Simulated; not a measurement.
Results of a calculation; reference values are marked as such.
Bk3+, configuration [Hg] 5f8 6p5.75 7p0.25 (fractional occupations, a model configuration).

Level of theory: scalar-relativistic Kohn-Sham, PBE, spin-unpolarised, spherical densities, finite nucleus; Fermi nuclear charge, rms radius 5.82 fm (estimated from 0.836 A^(1/3) + 0.57 fm) (a radial shooting solver on a logarithmic mesh with Libxc functionals).

Energy parts (hartree):
total: -32046.2166
kinetic: 38539.0337
electron-nucleus: -81801.2296
Hartree: 11734.7932
exchange-correlation: -518.8139

Orbitals (lengths in bohr, moments of r in powers of bohr; <r^-3> diverges for s and p1/2):
orbital	occ.	eigenvalue (hartree)	<r^-3>	<r>	<r^2>
1s	2	-4854.189	-	0.01260	0.0002247
2s	2	-927.4833	-	0.05284	0.003332
2p	6	-755.9958	59690	0.04999	0.003069
3s	2	-238.9687	-	0.1365	0.02136
3p	6	-191.9385	14780	0.1419	0.02340
3d	10	-154.3186	1561	0.1295	0.01958
4s	2	-63.56161	-	0.2939	0.09742
4p	6	-48.22609	3998	0.3188	0.1153
4d	10	-33.90918	389.0	0.3298	0.1250
4f	14	-19.15750	88.89	0.3214	0.1202
5s	2	-15.28132	-	0.6012	0.4038
5p	6	-10.41579	1004	0.6792	0.5176
5d	10	-5.59599	81.47	0.7875	0.7039
5f	8	-1.22323	9.561	1.153	1.605
6s	2	-3.07587	-	1.311	1.919
6p	5.75	-1.90571	163.8	1.616	2.927
7p	0.25	-0.64529	28.39	3.806	16.07

The highest occupied level is 7p at -17.559 eV. The electron density at the nucleus is 1.055e+07 e/bohr^3 (large components only).

Time and hardware: the calculation behind this took 0.2 s of wall time on one thread (processor not recorded).
